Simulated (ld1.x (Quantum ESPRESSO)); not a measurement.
N: PAW pseudisation with PBE, non-relativistic reference atom.

The input file (ld1.x (Quantum ESPRESSO) 7.5):

```
&input
   title='N', zed=7., rel=0, dft='PBE', iswitch=3,
   config='[He] 2s2 2p3 3d-2',
   nld=3, rlderiv=2.40, eminld=-30.0, emaxld=5.0, deld=0.1
 /
 &inputp
   pseudotype=3, lpaw=.true., tm=.true., lloc=2,
   nlcc=.false.,
   which_augfun='PSQ', rmatch_augfun=0.35,
   file_pseudopw='N.UPF', file_wfcaegen='ae.wfc', file_wfcncgen='nc.wfc', file_beta='beta', file_chi='chi', file_wfcusgen='us.wfc'
 /
5
1S  1  0   2.00   0.00  0.35  0.35  0.0
2S  2  0   2.00   0.00  0.35  0.35  0.0
2P  2  1   3.00   0.00  1.55  2.00  0.0
2P  2  1   0.00   3.40  1.55  2.00  0.0
3D  3  2  -2.00   0.05  2.20  2.20  0.0
 &test
   configts(1)='1s2 2s2 2p3'
 /
```

Command:

```bash
ld1.x < N.in > N.out
```

The program printed (shortened: banner, matrices, multipoles, cross overlaps and the repeated all-electron block are left out):

```
[... start of the log left out ...]
     1 0     1S 1( 2.00)       -28.2585       -14.1293      -384.4769
     2 0     2S 1( 2.00)        -1.3640        -0.6820       -18.5577
     2 1     2P 1( 3.00)        -0.5215        -0.2607        -7.0948

     final scf error:  6.7E-15 reached in  28 iterations

     Etot =    -108.842527 Ry,     -54.421263 Ha,   -1480.878020 eV

     Ekin =     108.503513 Ry,      54.251756 Ha,    1476.265496 eV
     Encl =    -255.957394 Ry,    -127.978697 Ha,   -3482.477749 eV
     Eh   =      51.734998 Ry,      25.867499 Ha,     703.890507 eV
     Exc  =     -13.123644 Ry,      -6.561822 Ha,    -178.556274 eV

     normalization and overlap integrals

     s(1S/1S) =  1.000000  <r> =   0.2299  <r2> =    0.0715  r(max) =   0.1483
     s(2S/2S) =  1.000000  <r> =   1.3207  <r2> =    2.1186  r(max) =   1.0167
     s(2P/2P) =  1.000000  <r> =   1.4840  <r2> =    2.9187  r(max) =   0.9793

     ------------------------ End of All-electron run ------------------------

     --------------------- Generating PAW atomic setup --------------------

      Generating local pot.: lloc=2, matching radius rcloc =   2.2000

      Computing core charge for PAW:
      Integrated core pseudo-charge :   0.00
      Wfc-us  2P rcutus= 2.022  Estimated cut-off energy=    19.48 Ry
      Wfc-us  2P rcutus= 2.022  Estimated cut-off energy=    18.29 Ry

 %%%%%%%%%%%%%%%%%%%%%%%%%%%%%%%%%%%%%%%%%%%%%%%%%%%%%%%%%%%%%%%%%%%%%%%%%%%%%%
     Error in routine invmat (1):
     error in DGETRF
 %%%%%%%%%%%%%%%%%%%%%%%%%%%%%%%%%%%%%%%%%%%%%%%%%%%%%%%%%%%%%%%%%%%%%%%%%%%%%%

     stopping ...
```

The run stopped because a PAW channel has rcut = rcutus, so it is not pseudised and its block of the matrix B = ⟨φ|χ⟩ is zero.

The run took about 0.8 s on one core of a shared server CPU.
